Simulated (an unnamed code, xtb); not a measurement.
## C3H9FGe: 5 structures ranked

5 gas-phase structures of C3H9FGe, from a drawn sample of its isomers (lower ones may exist). Each was relaxed with GFN2-xTB; where two conformers were screened, the lower at r2SCAN-D4/def2-SVP//GFN2-xTB is listed:

A. `[CH3][Ge]([CH3])([CH3])[F]`, a singlet
B. `CC[CH2][GeH2][F]`, a singlet
C. `C[CH2][Ge@H]([CH3])[F]`, a singlet
D. `C[C@H](F)[CH2][GeH3]`, a singlet
E. `C[CH](C)[GeH2][F]`, a singlet

Q: Estimate their order in r2SCAN-D4/def2-SVP//GFN2-xTB energy at these geometries, lowest first.

A: Calculated order at r2SCAN-D4/def2-SVP//GFN2-xTB: A (0.0), C (43.2), B (78.3), E (80.8), D (184.3) kJ/mol. Less than 1 kcal/mol parts B and E, so the order within that pair means little.

Energies above the lowest of each column, in kJ/mol; the last columns are at r2SCAN-D4/def2-SVP geometries and were run for some of them only (a dash: not run or not comparable):

| structure | GFN2-xTB | HF/STO-3G | r2SCAN-D4/def2-SVP//GFN2-xTB | r2SCAN-D4/def2-SVP | CCSD(T)/def2-SVP + ΔMP2/def2-TZVPP |
| --- | --- | --- | --- | --- | --- |
| A | 13.6 | 0.0 | 0.0 | 0.0 | 0.0 |
| C | 12.7 | 46.8 | 43.2 | 44.1 | 51.0 |
| B | 0.0 | 79.1 | 78.3 | 77.7 | – |
| E | 4.4 | 88.0 | 80.8 | 80.6 | – |
| D | 116.9 | 91.9 | 184.3 | – | – |

CCSD(T)/def2-SVP + ΔMP2/def2-TZVPP puts A lowest of those it was run on; GFN2-xTB picks B. Flexible structures stand in one conformer each, not always the lowest. Frequencies (GFN2-xTB) were run for A, C alone. The ΔMP2 step shifts differences by up to 13.8 kJ/mol, which makes them less sure. ΔMP2 is the change of the MP2 energy from the smaller to the larger basis.

Over these structures GFN2-xTB departs from r2SCAN-D4/def2-SVP//GFN2-xTB by 31.5 kJ/mol on average once a common shift is removed. The r2SCAN-D4/def2-SVP//GFN2-xTB energy: about 5.1 s on a shared host (unnamed code, xtb 6.7.1).

Hardware used for the timed runs behind this: 2 threads of Intel Xeon at 2.5 GHz (Skylake/Cascade Lake). The machines were shared with other jobs. The unnamed code was a development build.
